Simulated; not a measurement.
Values are calculated unless marked as measured or tabulated.
All-electron atom: the dysprosium ion Dy4+ in [Xe] 4f8.

Level of theory: Dirac Kohn-Sham, B86b exchange with PBE correlation, spin-unpolarised, spherical densities, finite nucleus; open shells fill j = l - 1/2 first; Fermi nuclear charge, rms radius 5.2218 fm (a radial shooting solver on a logarithmic mesh with Libxc functionals).

Energy parts (hartree):
| part | energy |
|---|---|
| total | -12165.0423 |
| kinetic | 13342.9761 |
| electron-nucleus | -29874.0242 |
| Hartree | 4629.6309 |
| exchange-correlation | -263.6251 |

Orbitals (lengths in bohr, moments of r in powers of bohr):
| orbital | occ. | eigenvalue (hartree) | <r^2> | <r> | <1/r> |
|---|---|---|---|---|---|
| 1s1/2 | 2 | -1971.542 | 0.0006094 | 0.02112 | 74.56 |
| 2s1/2 | 2 | -329.7981 | 0.009462 | 0.08922 | 17.86 |
| 2p1/2 | 2 | -313.7684 | 0.006847 | 0.07438 | 17.84 |
| 2p3/2 | 4 | -284.3605 | 0.008073 | 0.08144 | 15.62 |
| 3s1/2 | 2 | -75.00802 | 0.06277 | 0.2341 | 6.524 |
| 3p1/2 | 2 | -68.01043 | 0.05828 | 0.2238 | 6.440 |
| 3p3/2 | 4 | -61.90478 | 0.06522 | 0.2372 | 5.876 |
| 3d3/2 | 4 | -49.86858 | 0.05173 | 0.2097 | 5.756 |
| 3d5/2 | 6 | -48.53600 | 0.05366 | 0.2138 | 5.617 |
| 4s1/2 | 2 | -16.44369 | 0.3156 | 0.5286 | 2.734 |
| 4p1/2 | 2 | -13.67855 | 0.3303 | 0.5387 | 2.628 |
| 4p3/2 | 4 | -12.30369 | 0.3679 | 0.5687 | 2.435 |
| 4d3/2 | 4 | -7.74345 | 0.4158 | 0.5988 | 2.220 |
| 4d5/2 | 6 | -7.49248 | 0.4304 | 0.6093 | 2.173 |
| 5s1/2 | 2 | -3.49200 | 1.743 | 1.247 | 1.072 |
| 5p1/2 | 2 | -2.69333 | 2.115 | 1.370 | 0.9643 |
| 5p3/2 | 4 | -2.48536 | 2.367 | 1.450 | 0.9009 |
| 4f5/2 | 6 | -2.03488 | 0.7259 | 0.7583 | 1.686 |
| 4f7/2 | 2 | -1.99772 | 0.7439 | 0.7673 | 1.667 |
| 5d3/2 | 0 | -1.40131 | 4.077 | 1.892 | 0.6762 |
| 5d5/2 | 0 | -1.37792 | 4.207 | 1.922 | 0.6642 |
| 6s1/2 | 0 | -1.20201 | 8.581 | 2.780 | 0.4658 |
| 6p1/2 | 0 | -0.98309 | 10.86 | 3.124 | 0.4145 |
| 6p3/2 | 0 | -0.93902 | 11.79 | 3.254 | 0.3969 |

The highest occupied level is 4f7/2 at -54.361 eV. Summed over all electrons, <r^2> = 31.14 bohr^2, which gives a Langevin (diamagnetic) susceptibility term of -24.7 x 10^-6 cm^3/mol. The electron density at the nucleus is 7.405e+05 e/bohr^3. The density falls to 0.001 e/bohr^3 at r = 3.04 bohr.

Run time: the calculation behind this took 0.13 s of wall time on one thread (processor not recorded).
